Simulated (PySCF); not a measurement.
C$_{2}$H$_{9}$AlNP, singlet, at a GFN2-xTB geometry (such geometries of metal compounds can be far from the true shape), atoms displaced at random by about 0.03 Å a coordinate; PBE/STO-3G, gradient (PySCF).

Input for PySCF:
```python
from pyscf import gto, scf, dft

mol = gto.M(
    atom='''
Al   -0.773826   -0.200307   -0.457521
H    -1.722045   -1.081837   -1.217409
N     0.652819   -0.966599    0.170768
C     1.731393   -0.322862    0.903971
C     0.850582   -2.455033   -0.016632
H     1.950341   -0.750563    1.807696
H     2.700901   -0.474128    0.371213
H     1.579951    0.730280    0.961282
H     1.775429   -2.650424   -0.561125
H     1.026359   -2.971828    0.931932
H    -0.005110   -2.851509   -0.519594
P    -1.035044    2.129866   -0.077067
H    -2.090651    2.126409   -0.985254
H    -0.115861    2.338260   -1.086918
''',
    basis='sto-3g',
    charge=0,
    spin=0,
    verbose=4,
)

mf = dft.RKS(mol)
mf.xc = 'pbe'
mf.grids.level = 1
mf.kernel()
g = mf.nuc_grad_method()
g.grid_response = True
grad = g.kernel()
```

Task: What does PySCF print? Leave out banner, timings and long lists.

Result: 
```
PySCF version 2.14.0

[INPUT] verbose = 4
[INPUT] num. atoms = 14
[INPUT] num. electrons = 56
[INPUT] charge = 0
[INPUT] spin (= nelec alpha-beta = 2S) = 0
[INPUT] symmetry False subgroup None
[INPUT] Mole.unit = angstrom
[INPUT] Symbol           X                Y                Z      unit          X                Y                Z       unit  Magmom
[INPUT]  1 Al    -0.773826000000  -0.200307000000  -0.457521000000 AA   -1.462319208068  -0.378525370833  -0.864589386237 Bohr   0.0
[INPUT]  2 H     -1.722045000000  -1.081837000000  -1.217409000000 AA   -3.254193424177  -2.044375641421  -2.300569591581 Bohr   0.0
[INPUT]  3 N      0.652819000000  -0.966599000000   0.170768000000 AA    1.233649118912  -1.826607382278   0.322704750840 Bohr   0.0
[INPUT]  4 C      1.731393000000  -0.322862000000   0.903971000000 AA    3.271858583989  -0.610120756029   1.708257614549 Bohr   0.0
[INPUT]  5 C      0.850582000000  -2.455033000000  -0.016632000000 AA    1.607367026485  -4.639339996769  -0.031429924904 Bohr   0.0
[INPUT]  6 H      1.950341000000  -0.750563000000   1.807696000000 AA    3.685610339510  -1.418358509232   3.416050356472 Bohr   0.0
[INPUT]  7 H      2.700901000000  -0.474128000000   0.371213000000 AA    5.103963179564  -0.895972067988   0.701490903878 Bohr   0.0
[INPUT]  8 H      1.579951000000   0.730280000000   0.961282000000 AA    2.985674680233   1.380029194247   1.816559708474 Bohr   0.0
[INPUT]  9 H      1.775429000000  -2.650424000000  -0.561125000000 AA    3.355074563610  -5.008575473974  -1.060372571647 Bohr   0.0
[INPUT] 10 H      1.026359000000  -2.971828000000   0.931932000000 AA    1.939537415482  -5.615941009314   1.761096246718 Bohr   0.0
[INPUT] 11 H     -0.005110000000  -2.851509000000  -0.519594000000 AA   -0.009656500497  -5.388571051732  -0.981890355967 Bohr   0.0
[INPUT] 12 P     -1.035044000000   2.129866000000  -0.077067000000 AA   -1.955949686874   4.024863422023  -0.145635523242 Bohr   0.0
[INPUT] 13 H     -2.090651000000   2.126409000000  -0.985254000000 AA   -3.950757812048   4.018330638810  -1.861860223132 Bohr   0.0
[INPUT] 14 H     -0.115861000000   2.338260000000  -1.086918000000 AA   -0.218945558518   4.418671008026  -2.053977339860 Bohr   0.0

nuclear repulsion = 270.391299629662
number of shells = 28
number of NR pGTOs = 126
number of NR cGTOs = 42
basis = sto-3g
ecp = {}

******** <class 'pyscf.dft.rks.RKS'> ********
method = RKS
initial guess = minao
damping factor = 0
level_shift factor = 0
DIIS = <class 'pyscf.scf.diis.CDIIS'>
diis_start_cycle = 1
diis_space = 8
diis_damp = 0
SCF conv_tol = 1e-09
SCF conv_tol_grad = None
SCF max_cycles = 50
direct_scf = True
direct_scf_tol = 1e-13
XC library pyscf.dft.libxc version 7.1.2
    S. Lehtola, C. Steigemann, M. J. T. Oliveira, and M. A. L. Marques,  SoftwareX 7, 1–5 (2018)
XC functionals = pbe
    J. P. Perdew, K. Burke, and M. Ernzerhof,  Phys. Rev. Lett. 77, 3865 (1996)
    J. P. Perdew, K. Burke, and M. Ernzerhof,  Phys. Rev. Lett. 78, 1396 (1997)
    J. P. Perdew, K. Burke, and M. Ernzerhof,  Phys. Rev. Lett. 77, 3865 (1996)
    J. P. Perdew, K. Burke, and M. Ernzerhof,  Phys. Rev. Lett. 78, 1396 (1997)
radial grids:
    Treutler-Ahlrichs [JCP 102, 346 (1995); DOI:10.1063/1.469408] (M4) radial grids

becke partition: Becke, JCP 88, 2547 (1988); DOI:10.1063/1.454033
pruning grids: <function nwchem_prune>
grids dens level: 1
symmetrized grids: False
atomic radii adjust function: <function treutler_atomic_radii_adjust>
small_rho_cutoff = 0
Set gradient conv threshold to 3.16228e-05
Initial guess from minao.
tot grids = 50496
init E= -711.04161697817
  HOMO = -0.268601075191671  LUMO = 0.0237919361459843  gap/eV = 7.95642
cycle= 1 E= -711.118662430563  delta_E= -0.077  |g|= 0.525  |ddm|= 4.42
  HOMO = 0.0315195620269304  LUMO = 0.179187246137857  gap/eV = 4.01824
cycle= 2 E= -710.529873390765  delta_E= 0.589  |g|= 1.46  |ddm|= 2.58
  HOMO = -0.0641955407205967  LUMO = 0.166643734846926  gap/eV = 6.28146
cycle= 3 E= -711.209918144529  delta_E= -0.68  |g|= 0.0864  |ddm|= 2.02
  HOMO = -0.064452000526851  LUMO = 0.156107016343212  gap/eV = 6.00172
cycle= 4 E= -711.212894562194  delta_E= -0.00298  |g|= 0.0485  |ddm|= 0.273
  HOMO = -0.069189648411655  LUMO = 0.150739513226444  gap/eV = 5.98458
cycle= 5 E= -711.213769166597  delta_E= -0.000875  |g|= 0.0112  |ddm|=  0.1
  HOMO = -0.0687159958385605  LUMO = 0.152690715932281  gap/eV = 6.02478
cycle= 6 E= -711.213832427164  delta_E= -6.33e-05  |g|= 0.00228  |ddm|= 0.0268
  HOMO = -0.0691682659486468  LUMO = 0.152557056195567  gap/eV = 6.03345
cycle= 7 E= -711.213834423212  delta_E= -2e-06  |g|= 0.00042  |ddm|= 0.00428
  HOMO = -0.0691793911161701  LUMO = 0.152615795747295  gap/eV = 6.03535
cycle= 8 E= -711.213834497457  delta_E= -7.42e-08  |g|= 9.12e-05  |ddm|= 0.000787
  HOMO = -0.0691863524219286  LUMO = 0.152615549378666  gap/eV = 6.03554
cycle= 9 E= -711.21383450036  delta_E= -2.9e-09  |g|= 2.16e-05  |ddm|= 0.000167
  HOMO = -0.0691898343902444  LUMO = 0.152615479561332  gap/eV = 6.03563
cycle= 10 E= -711.213834500531  delta_E= -1.71e-10  |g|= 5.74e-06  |ddm|= 4.31e-05
  HOMO = -0.0691883411580974  LUMO = 0.152615621780019  gap/eV = 6.03559
Extra cycle  E= -711.213834500524  delta_E= 7.39e-12  |g|= 7.39e-06  |ddm|= 2.25e-05
converged SCF energy = -711.213834500524

******** <class 'pyscf.grad.rks.Gradients'> for <class 'pyscf.dft.rks.RKS'> ********
unit = Eh/Bohr
grid_response = True
--------------- RKS gradients ---------------
         x                y                z
0 Al     0.0105330959    -0.0456915261    -0.0059019400
1 H     0.0030267891     0.0040202587     0.0013867391
2 N     0.0196387408     0.0252738964     0.0064981535
3 C    -0.0251738354     0.0038097608     0.0756668513
4 C    -0.0235716568    -0.0375131989    -0.0200382536
5 H    -0.0040426665     0.0287490374    -0.0822173637
6 H    -0.0025170724    -0.0053645250     0.0073341178
7 H     0.0079053758    -0.0335339963    -0.0088064854
8 H    -0.0114860731     0.0037405470     0.0191949377
9 H     0.0076118234     0.0066957858    -0.0169691860
10 H     0.0223716600     0.0158744532     0.0156867542
11 P    -0.0013343899     0.0443854956    -0.0217279905
12 H     0.0112631946    -0.0031771142     0.0117631527
13 H    -0.0142249857    -0.0072688744     0.0181305129
----------------------------------------------
```
